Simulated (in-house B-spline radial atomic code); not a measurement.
A calculation on Bh V (Bh4+): its settings, and results tabulated from the run. Level of theory: scalar-relativistic (X2C) CAM-B3LYP, spin-polarised, spherical fractional occupations, Fermi nucleus of rms radius 5.97332 fm; calculated with a B-spline radial code for spherical atoms.

Command:
```bash
python run_scf.py task.json out
```
Settings (nuclear radius in fm, mass in u):
```
Z                107
configuration    [Rn] 5f14 6d3
hamiltonian      x2c
method           camb3lyp
spin_polarised   True
nucleus          fermi
rms_radius       5.97332
atomic_mass      270.13337
speed_of_light   137.035999084
```

Output (hartree, bohr):
```
 radial grid: 72 intervals, B-splines of order 8, outer radius 40.8511 bohr

 iter        energy (Eh)    residual
    1      -41554.351309    2.63e+00
    2      -41560.664629    2.72e-01
    3      -41561.580923    1.15e-01
    4      -41561.646153    4.36e-02
    5      -41561.652976    1.13e-02
    6      -41561.653934    1.30e-03
    7      -41561.653948    3.04e-04
    8      -41561.653950    2.35e-05
    9      -41561.653950    2.09e-06
   10      -41561.653950    2.92e-07

 total energy                    -41561.65395
 kinetic                           56614.8511
 electron-nucleus                -112505.4426
 Hartree                           14982.7314
 exact exchange                     -130.0311
 exchange-correlation               -523.7628

 orbital      occ     eigenvalue          <r>       <r^2>       <1/r>       r_max
 1s up      1.000     -6216.3485   0.00965303 0.000139965     204.189    0.004792
 1s down    1.000     -6216.3489   0.00965303 0.000139965     204.189    0.004792
 2s up      1.000     -1239.2726    0.0436087  0.00233431     50.4291      0.0372
 2s down    1.000     -1239.2685    0.0436086   0.0023343     50.4292      0.0372
 2p up      3.000      -975.0439    0.0429735  0.00229145     30.6949     0.03272
 2p down    3.000      -975.0399    0.0429734  0.00229144      30.695     0.03272
 3s up      1.000      -329.5905     0.115613    0.015486     17.1166      0.1078
 3s down    1.000      -329.5894     0.115613    0.015486     17.1166      0.1078
 3p up      3.000      -258.2144     0.122931   0.0176823       12.01      0.1137
 3p down    3.000      -258.2132     0.122931   0.0176821     12.0101      0.1137
 3d up      5.000      -204.8080     0.114461   0.0153121      10.465     0.09447
 3d down    5.000      -204.8051     0.114462   0.0153123     10.4649     0.09447
 4s up      1.000       -93.0094     0.248689   0.0700454     7.08647      0.2392
 4s down    1.000       -93.0060      0.24869   0.0700461     7.08633      0.2392
 4p up      3.000       -69.6738     0.273362   0.0850627     5.37183      0.2617
 4p down    3.000       -69.6707     0.273362   0.0850617     5.37176      0.2617
 4d up      5.000       -49.5660     0.284549   0.0931383     4.68866      0.2662
 4d down    5.000       -49.5618     0.284551   0.0931387     4.68857      0.2662
 5s up      1.000       -24.1729     0.497921    0.277495     3.17014      0.4807
 5s down    1.000       -24.1642     0.497952    0.277535     3.17003      0.4807
 5p up      3.000       -16.4586     0.566417    0.360361     2.48841      0.5405
 5p down    3.000       -16.4506     0.566486    0.360434     2.48794      0.5405
 4f up      7.000       -31.0498     0.272205   0.0856123     4.31046      0.2253
 4f down    7.000       -31.0469     0.272197   0.0856061     4.31056      0.2253
 5d up      5.000        -9.3553     0.650451    0.480021     2.06715      0.6015
 5d down    5.000        -9.3471     0.650347    0.479747       2.067      0.6016
 6s up      1.000        -5.3109      1.05852      1.2499     1.32993      0.9808
 6s down    1.000        -5.2711       1.0527     1.23583     1.33947      0.9781
 6p up      3.000        -3.3413      1.30542     1.90696     1.00492        1.18
 6p down    3.000        -3.2616      1.29555     1.87912      1.0153       1.173
 5f up      7.000        -3.0370     0.829472    0.810393     1.57511      0.6872
 5f down    7.000        -3.0201     0.823927    0.797759     1.58307      0.6866
 6d up      3.000        -1.6038      1.82636      3.7688    0.693115       1.576
```

Run time, properties included: 5.4 s on 1 thread of Intel(R) Xeon(R) Platinum 8259CL CPU @ 2.50GHz, with other jobs on the host.

Caution: exact exchange at fractional occupations of open shells leaves self-interaction of up to several eV.

One-electron X2C: radii and densities carry no picture-change correction, so inner-shell <1/r> comes out high (for 1s by about 2 % at Z = 33, 5 % at 54, 10 % at 75, 30 % at 118) and <r> low.
